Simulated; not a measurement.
Reactions of `C[CH2][InH][Cl]`.

Calculated with an electronic-structure code (gas phase, PBE0-D4/def2-TZVP geometries, no zero-point term in ΔE). CCSD(T)/CBS adds triple-zeta CCSD(T) − MP2 to the extrapolated MP2 energy (def2 sets, frozen cores). This one scheme is used for every species, atoms too. For atomizations the MP2-based limit and the directly extrapolated one differ by several kJ/mol either way, and by 10 to 25 for some Ge, Se and Sn compounds, so smaller differences from it don't rank the levels. Open shells (•) are unrestricted, without spin–orbit coupling. Spin–orbit coupling would lower the free atoms: a little for C, Cl; strongly for In. def2 core potentials past Kr. Bonds to In, Sn are less sure, by a few kJ/mol each and by 10 to 20 or more in all where they break to atoms, as the def2 sets lack core-valence functions. One conformer a species, not always the lowest.

Task: Order these by ΔE at CCSD(T)/CBS, lowest first. (Estimate.)
A. `C[CH2][InH][Cl]` + Cl• → `C[CH2][In][Cl]`• + HCl
B. `C[CH2][InH][Cl]` → 2 C• + Cl• + 6 H• + In•
C. `C[CH2][InH][Cl]` + `[CH3][SnH2][SiH2]O` → `[CH3][SnH2][SiH2][InH][Cl]` + ethanol
D. `C[CH2][InH][Cl]` + H₂O → `C[CH2][InH][OH]` + HCl
E. `C[CH2][InH][Cl]` + H₂ → `[CH3][InH][Cl]` + CH₄

Result: A (-151.3 kJ/mol), E (-78.2 kJ/mol), C (+85.9 kJ/mol), D (+99.9 kJ/mol), B (+3330.9 kJ/mol).

Largest T1 diagnostic: 0.016, for `C[CH2][In][Cl]`•.

Wall times of runs on species here: PBE0-D4/def2-TZVP vibrational analysis (9 runs), 0.15 s to 2.5 min each. They ran on 2 to 4 threads of various AMD EPYC and Intel Xeon processors (where recorded), plus one NVIDIA H100 GPU for one of the runs. Some shared hosts and GPUs; development build.
